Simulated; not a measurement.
The first iterations of a band of C$_{2}$H$_{8}$N$_{2}$Si (13 atoms, charge 0, multiplicity 1).

All numbers below come from RKS PBE0/def2-SVP.

```
movable images  : 5
climbing image  : yes
spring          : 5.0 eV/Å²
optimiser       : quadratic models (default)
start path      : through a guess of the saddle point
force threshold : 0.05 eV/Å
iteration limit : 60
end points      : relaxed
```

First end point:

```xyz
13
Properties=species:S:1:pos:R:3
C -1.154 1.315 0.144
Si 0.223 0.059 0.052
N 1.623 0.701 0.807
C -0.210 -1.725 -0.197
N 0.497 -0.973 -1.272
H -1.438 1.516 1.189
H -0.854 2.271 -0.313
H -2.046 0.942 -0.381
H 2.492 0.179 0.799
H 1.557 1.323 1.603
H -1.268 -1.985 -0.381
H 0.344 -2.584 0.215
H 0.254 -1.073 -2.250
```

Last end point:

```xyz
13
Properties=species:S:1:pos:R:3
C -1.018 1.372 0.007
Si 0.063 -0.110 0.421
N 1.438 0.533 1.205
C -0.148 -1.794 0.165
N 0.101 -1.198 -1.192
H -1.453 1.796 0.927
H -0.453 2.176 -0.493
H -1.850 1.074 -0.647
H 2.149 -0.080 1.586
H 1.653 1.518 1.297
H -0.757 -2.687 0.287
H 0.956 -1.491 -1.669
H -0.661 -1.142 -1.879
```

| iteration | highest image above the first end (eV) | largest band force component (eV/Å) |
| --- | --- | --- |
| 1 | 16.474 | 88.966 |
| 2 | 3.777 | 17.317 |
| 3 | 2.745 | 9.663 |
| 4 | 2.310 | 4.443 |
| 5 | 2.146 | 2.219 |
| 6 | 2.118 | 0.799 |
| 7 | 2.078 | 0.547 |

Task: Does the band converge within its limit, and where does its top end?

Result: The run converged. It ended after 22 iterations with the highest image 2.673 eV above the first end. Neighbouring images differ by up to 1.6 eV, so the band resolves the path poorly. A vibrational analysis at the climbing image gives one clearly imaginary mode, 1205i cm⁻¹: a first-order saddle point. The orbitals stay closed-shell, which can raise the energy where a bond breaks towards radicals; this wasn't checked here.

Time of the run: 3.1 min on 2 threads of Intel(R) Xeon(R) 6975P-C (Granite Rapids), with other jobs on the host, peak memory 0.28 GiB.
